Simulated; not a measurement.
Reaction (silylene formation by 1,1-elimination): `C[SiH](O)[SiH2]O` → `C[SiH](O)O` + `[SiH2]`

Calculated with an electronic-structure code (gas phase, PBE0-D4/def2-TZVP geometries, no zero-point term in ΔE). CBS: MP2 limit from def2 TZ/QZ plus the TZ coupled-cluster correction, frozen cores. This one scheme is used for every species. One conformer a species, not always the lowest.

```csv
species,CCSD/CBS(def2) energy (Eh)
`C[SiH](O)[SiH2]O`,-771.43895
`C[SiH](O)O`,-481.18200
`[SiH2]`,-290.18637
```

Work out ΔE.

ΔE = (-481.18200) + (-290.18637) − (-771.43895) = 0.07058 Eh = +44.3 kcal/mol. CCSD(T)/CBS gives +45.6 kcal/mol.

Largest T1 diagnostic among the species: 0.014.

From PBE to PBE0 (25 % exact exchange), in def2-TZVPP and without D4, ΔE moves by +1.0 kcal/mol. The D4 term adds +3.3 kcal/mol with B3LYP and +1.8 kcal/mol with PBE0; it sums over pairs of atoms, weighted by their polarisabilities, and B3LYP, whose exchange is more repulsive, gets the larger term. In def2-TZVPP, CCSD(T) changes the Hartree–Fock value by +4.5 kcal/mol (the triples alone add +1.3 kcal/mol) and MP2 changes it by +8.0 kcal/mol.

B3LYP here is the variant with VWN-RPA as its local correlation; programs differ in this.

Wall-clock times of runs on species here (3 to 13 atoms): PBE0-D4/def2-TZVPP single point (3 runs), 0.25 to 3.9 s each on 2 to 4 threads; PBE0-D4/def2-TZVP vibrational analysis (2 runs), 0.9 s to 1.9 min each on 2 threads. The processor was Arm Neoverse V2 (where recorded). Some hosts were shared, and the program was a development build.
